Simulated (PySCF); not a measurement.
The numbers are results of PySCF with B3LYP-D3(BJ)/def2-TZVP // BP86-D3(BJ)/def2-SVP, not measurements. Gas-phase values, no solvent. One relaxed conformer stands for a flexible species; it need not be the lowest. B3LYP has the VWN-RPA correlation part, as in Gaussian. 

Reference species: [Zr(Cl)4] (neutral, multiplicity 1).

```json
{
  "HOMO–LUMO gap": "6.45 eV",
  "HOMO": "-9.43 eV",
  "coordination_number": "4",
  "LUMO": "-2.98 eV"
}
```

Changed species: [Zr(Cl)2(CH3)2] (2 of 4 Cl replaced by CH3; the reference has 0 of 4 Cl replaced by CH3).

Problem. What does the change do to the HOMO–LUMO gap, HOMO, coordination number and LUMO?

Solution. the HOMO–LUMO gap falls by 0.66 eV, to 5.79 eV; the HOMO rises by 1.46 eV, to -7.97 eV; the coordination number stays essentially unchanged; the LUMO goes up by 0.80 eV, to -2.18 eV.
